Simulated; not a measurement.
Reactions of CH₅ClOSi (`O[SiH2]CCl`).

Gas-phase electronic energies from the program, PBE0-D4/def2-TZVP geometries. CCSD(T)/CBS adds triple-zeta CCSD(T) − MP2 to the extrapolated MP2 energy (def2 sets, frozen cores). This one scheme is used for every species. Functionals use def2-TZVPP. def2 core potentials past Kr. For Br, Ga, Te outer-core shells are correlated without core-valence functions, which leaves a few kJ/mol of doubt a bond. Scalar relativity is left out up to krypton. Each species was taken in one conformer, which may not be the lowest. Close contacts that the SMILES don't draw, and that count in the energies: Ga···Cl 2.76 Å in `ClC[SiH2][GaH2]`.

| reaction | CCSD(T)/CBS(def2) (kJ/mol) |
| --- | --- |
| `O[SiH2]CCl` + H₂Te → `O[SiH2]C[TeH]` + HCl | -50 |
| `O[SiH2]CCl` + `O[SiH2]OCF` → `O[SiH](O)CCl` + `FCO[SiH3]` | -3 |
| `O[SiH2]CCl` + `C=C[CH2][GaH2]` → `ClC[SiH2][GaH2]` + `C=CCO` | 160 |
| `O[SiH2]CCl` + `OBOBF` → `O[SiH2]OBF` + `OBCCl` | ? |
| `O[SiH2]CCl` + HBr → `ClC[SiH2]Br` + H₂O | -2 |
| `O[SiH2]CCl` + `C=C(F)Cl` → `C=C(F)[SiH2]O` + `ClCCl` | ? |
| `O[SiH2]CCl` + `BC([SiH3])C#C` → `O[SiH]([SiH3])CCl` + `BCC#C` | 21 |
| `O[SiH2]CCl` + `NC=O` → `NC(=O)[SiH2]CCl` + H₂O | ? |
| `O[SiH2]CCl` + `O[SiH2]S` → `O[SiH2]O[SiH2]S` + `CCl` | -132 |
| `O[SiH2]CCl` + `CCOC(=O)CC` → `CCOC(=O)CCCCl` + `O[SiH3]` | 29 |

**Question.** Fill in the missing values. (Best estimate.)

**Answer.** Computed: `O[SiH2]CCl` + `OBOBF` → `O[SiH2]OBF` + `OBCCl`: -14.7 kJ/mol; `O[SiH2]CCl` + `C=C(F)Cl` → `C=C(F)[SiH2]O` + `ClCCl`: +12.5 kJ/mol; `O[SiH2]CCl` + `NC=O` → `NC(=O)[SiH2]CCl` + H₂O: +106.2 kJ/mol.

Largest T1 diagnostic: 0.016, for `NC=O`.

Wall-clock times of runs on species here (2 to 20 atoms): PBE0-D4/def2-TZVPP single point (30 runs), 0.2 to 8.5 s each on 2 to 4 threads, plus one NVIDIA H100 GPU for 3 of the runs; PBE0-D4/def2-TZVP vibrational analysis (20 runs), 0.8 s to 5.7 min each on 2 to 4 threads. They ran on various AMD EPYC, Arm Neoverse and Intel Xeon processors (where recorded). Some hosts and some GPUs were shared, and the program was a development build.
